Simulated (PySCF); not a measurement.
Predicted microwave data (CAM-B3LYP/def2-SVPD in PySCF (dipole) on a GFN2-xTB geometry, gas phase) for one isomer of C2H9N3Si2:

| Quantity | Value |
| --- | --- |
| Rotational constants | A = 2583, B = 1001, C = 773.4 MHz |
| Dipole components | \|μa\| = 1.64 D, \|μb\| = 3.28 D, \|μc\| = 0.90 D |
| Inertial defect | -47.24 u·Å² |
| κ | -0.75 |

Question: Which candidate fits, each taken in the one conformer that was computed?
A. `[N:1]#[C:2][Si@H:3]([NH2:4])[NH:5][CH2:6][SiH3:7]` with C2–Si3–N4–H -63° and 75°, C2–Si3–N5–C6 -47°, Si3–N5–C6–Si7 152°
B. `[CH3:1][NH:2][Si@@H:3]([C:4]#[N:5])[SiH2:6][NH2:7]` with C1–N2–Si3–C4 -77°, N2–Si3–Si6–N7 -79°, Si3–Si6–N7–H -45° and 177°
C. `[N:1]#[C:2][SiH2:3][CH2:4][NH:5][SiH2:6][NH2:7]` with C2–Si3–C4–N5 180°, Si3–C4–N5–Si6 152°, C4–N5–Si6–N7 178°, N5–Si6–N7–H -177° and 50°
D. `[N:1]#[C:2][Si@@H:3]([NH2:4])[CH2:5][NH:6][SiH3:7]` with C2–Si3–N4–H 154° and -62°, C2–Si3–C5–N6 179°, Si3–C5–N6–Si7 141°
E. `[CH3:1][NH:2][SiH2:3][Si@H:4]([NH2:5])[C:6]#[N:7]` with C1–N2–Si3–Si4 173°, N2–Si3–Si4–N5 170°, Si3–Si4–N5–H 52° and -166°

Answer: E. It is CN[SiH2][Si@H](N)C#N, an asymmetric top, point group C1. The candidates at the same level (rigid rotor, commonest isotopes):

```
               SMILES  A (MHz)  B (MHz)  C (MHz)  μa (D)  μb (D)  μc (D)  Δ (u·Å²)  point group                        rotor
 N#C[Si@H](N)NC[SiH3]     2486    942.8    755.8    0.46    3.61    0.45    -70.68           C1               asymmetric top
N#C[Si@@H](N)CN[SiH3]     4267    721.3    666.0    3.61    1.82    1.69    -60.29           C1  near-prolate asymmetric top
CN[Si@@H](C#N)[SiH2]N     1682     1460     1047    1.87    2.60    0.40   -164.02           C1               asymmetric top
 CN[SiH2][Si@H](N)C#N     2583     1001    773.4    1.64    3.28    0.90    -47.24           C1               asymmetric top
   N#C[SiH2]CN[SiH2]N     7127    560.9    532.6    4.25    1.86    0.15    -22.95           C1  near-prolate asymmetric top
```

`N#C[Si@@H](N)CN[SiH3]` has A 65 % too high; `CN[Si@@H](C#N)[SiH2]N` has B 46 % too high; `N#C[SiH2]CN[SiH2]N` has A 176 % too high; `N#C[Si@H](N)NC[SiH3]` has B 6 % too low. No structure here is proved a minimum.

Timing: 5 timed runs behind this (TDDFT CAM-B3LYP/def2-SVPD; inputs of 16 atoms) needed 57 s to 1.8 min of wall time each (median 98 s), on one thread of Arm Neoverse N1 or Arm Neoverse V2. The hosts were shared with other jobs.
